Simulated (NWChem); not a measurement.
System: Al2H6O2; SMILES of its parts [OH][AlH2].[OH][AlH2]

```xyz
10

Al     0.0000    -1.4265     0.0000
Al     0.0000     1.4265     0.0000
O      1.2294     0.0000     0.0818
H      2.0088     0.0000    -0.4918
H     -0.2059    -2.1867     1.3793
H      0.2059    -2.1867    -1.3793
O     -1.2294     0.0000    -0.0818
H     -2.0088     0.0000     0.4918
H     -0.2059     2.1867     1.3793
H      0.2059     2.1867    -1.3793
```
Atoms are numbered in this order, from 1.

All runs: NWChem. Pople sets run with spherical d functions. Structure relaxed at the B3LYP/6-31G* (spherical d) level. Atomic charges in e: unrestrained fits to the electrostatic potential beside Mulliken populations; buried atoms are poorly determined by the fit.

### Question
Predict the results for Hartree-Fock/6-31G*. Quantities: ESP Al1; Mulliken Al1; ESP Al2; Mulliken Al2; ESP O3; Mulliken O3; ESP O7; Mulliken O7; relative RMS misfit of the potential (%).

### Answer
```yaml
ESP Al1: 0.83
Mulliken Al1: 0.91
ESP Al2: 0.84
Mulliken Al2: 0.91
ESP O3: -0.68
Mulliken O3: -1.02
ESP O7: -0.68
Mulliken O7: -1.02
relative RMS misfit of the potential (%): 26
```
